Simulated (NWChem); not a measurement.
Molecule: Al$_{2}$H$_{2}$Cl$_{4}$; SMILES of its parts [Cl][AlH][Cl].[Cl][AlH][Cl]

```xyz
8

Al     0.0000     1.2809     0.0000
Al     0.0000    -1.2809     0.0000
H      0.0000     0.0000     1.1660
Cl     1.8449     2.2531     0.0000
Cl    -1.8449     2.2531     0.0000
H      0.0000     0.0000    -1.1660
Cl     1.8449    -2.2531     0.0000
Cl    -1.8449    -2.2531     0.0000
```
Atoms are numbered in this order, from 1.

Results from NWChem. Pople sets run with spherical d functions. Medium grid unless said otherwise, to which SCAN and Minnesota functionals are sensitive. The geometry was optimised at PBE0/def2-SVP. B3LYP is NWChem's, with the RPA form of VWN correlation.

Question: Among these, which level gives the highest value of “highest occupied level (eV)”?
A. BHandHLYP/6-31G*
B. MN15/6-31G*
C. B3LYP/6-31G*
D. RPBE/6-31G*

Answer: D, RPBE/6-31G*. Values: BHandHLYP/6-31G* -10.79; MN15/6-31G* -10.25; B3LYP/6-31G* -9.22; RPBE/6-31G* -8.08
